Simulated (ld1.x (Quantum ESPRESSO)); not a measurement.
# Plane-wave convergence, ultrasoft potential for Mn

ld1.x (Quantum ESPRESSO) 7.5 input, shortened:

```
&input
   title='Mn', zed=25., rel=1, dft='PBE', iswitch=3,
   config='[Ar] 3d5 4s0.5 4p0 4f-2'
 /
 &inputp
   pseudotype=3, tm=.true., lloc=-2, rcloc=1.90,
   nlcc=.true., rcore=0.70,
   which_augfun='PSQ', rmatch_augfun_nc=.true.
 /
8
3S  1  0   2.00   0.00  1.10  1.30  0.0
4S  2  0   0.50   0.00  1.10  1.30  0.0
3P  2  1   6.00   0.00  1.30  1.60  0.0
4P  3  1   0.00   0.00  1.30  1.60  0.0
3D  3  2   5.00   0.00  1.95  2.05  0.0
3D  3  2   0.00   1.00  1.95  2.05  0.0
4F  4  3  -2.00  -0.05  1.65  2.20  0.0
4F  4  3  -2.00   2.45  1.65  2.20  0.0
 &test
   configts(1)='3s2 3p6 3d5 4s0.5 4p0'
 /
```

The pseudo-atom Hamiltonian at the reference potential is diagonalised in spherical Bessel functions j_l(qr) that vanish at 20 bohr, with q² up to the cutoff. All-electron valence levels (Ry): 3s -7.2575, 4s -1.1443, 3p -4.9592, 4p -0.7694, 3d -1.4308.

How do the lowest levels (Ry) of each channel move with the cutoff, and are there ghosts?

```tsv
cutoff (Ry)	s #1	s #2	s #3	p #1	p #2	d #1	d #2	f #1	Σ f·Δε (mRy)
8	-6.5131	-0.9966	-0.3510	-4.2034	-0.6215	-0.4203	-0.1861	-0.1611	11150.0
10	-6.7811	-1.0319	-0.3608	-4.5080	-0.6466	-0.6377	-0.2896	-0.1611	7681.8
15	-7.0821	-1.0779	-0.3732	-4.8576	-0.6822	-1.3040	-0.3450	-0.1612	1627.3
21	-7.2198	-1.1104	-0.3819	-4.9347	-0.6971	-1.4258	-0.3474	-0.1612	263.8
25	-7.2400	-1.1193	-0.3843	-4.9524	-0.7069	-1.4298	-0.3475	-0.1612	93.3
30	-7.2532	-1.1297	-0.3871	-4.9577	-0.7193	-1.4304	-0.3475	-0.1612	27.2
40	-7.2570	-1.1410	-0.3901	-4.9585	-0.7504	-1.4307	-0.3475	-0.1612	7.1
50	-7.2571	-1.1438	-0.3909	-4.9589	-0.7677	-1.4307	-0.3475	-0.1612	2.6
55	-7.2572	-1.1441	-0.3910	-4.9591	-0.7685	-1.4308	-0.3475	-0.1612	1.5
60	-7.2573	-1.1442	-0.3910	-4.9591	-0.7685	-1.4308	-0.3475	-0.1612	0.9
80	-7.2575	-1.1442	-0.3910	-4.9591	-0.7692	-1.4308	-0.3475	-0.1612	0.3
400	-7.2575	-1.1443	-0.3911	-4.9592	-0.7694	-1.4308	-0.3475	-0.1612	0.0
```

Result: no extra level below or beside the all-electron valence levels (s, p, d, f tested); 10 mRy is reached at 40 Ry and 1 mRy at 60 Ry.

Test run stopped at test 1 of 7 (negative rho).

Time and hardware: the run behind this took 1 s on one thread (processor not recorded).
